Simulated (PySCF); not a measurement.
An unknown shows these calculated signals:

1H NMR (500 MHz, computed): δ 6.29 (m, 1H), 6.23 (m, 1H), 6.13 (m, 1H), 5.17 (s, 3H), 0.56 (br s, 4H).

13C{1H} NMR (computed): δ 144.2 (CH), 140.3 (CH2).

- GIAO PBE0/pcSseg-1 shieldings
- GFN2-xTB geometry
- run in PySCF
- rapidly exchanging positions averaged, non-relativistic Hamiltonian, in vacuum, single conformer

References, each an isolated molecule treated in the same way: TMS for 1H, 13C.

Task: Which of these does the molecule contain: a vinyl group CH=CH2, a C≡C triple bond, a benzene ring, a Si–H bond, an NH or NH2 group, an OH group?

Result: 
- A vinyl group CH=CH2: yes (δC 140.3, 144.2; δH 6.13 (m), 6.29 (m), 6.23 (m)).
- A C≡C triple bond: no.
- A benzene ring: no.
- A Si–H bond: yes (δH 5.17 (s)).
- An NH or NH2 group: yes (δH 0.56 (br s)).
- An OH group: no.

The data belong to SMILES C=C[Si](N)(N)O[SiH3], C₂H₁₀N₂OSi₂; they needn't prove each group on their own.

Carbon signals by region: 2 in the sp2 and nitrile region (100–160 ppm).

The OH or NH signal is concentration- and solvent-dependent in practice; the value given is the gas-phase one. Shifts are as computed. Against solution values, carbons near 30 ppm lie about +3 ppm off and those near 130 ppm about +5 ppm. Of 1309 compounds with measured shifts, 239 miss one by over three times the rms of a fit or turn the order of signals round; such compounds aren't used in these exercises. No couplings were computed; multiplicities are counted from neighbouring protons, with m where these are inequivalent, close in shift, in a saturated or five-membered ring or joined by F or P, and br s for small geminal =CH2 splittings.

The PBE0/pcSseg-1 NMR shielding run behind this (17 atoms in its input) took 67 s of wall time on one thread of Arm Neoverse N1, with a peak memory of 0.83 GiB. The host was shared, so the time is rough.
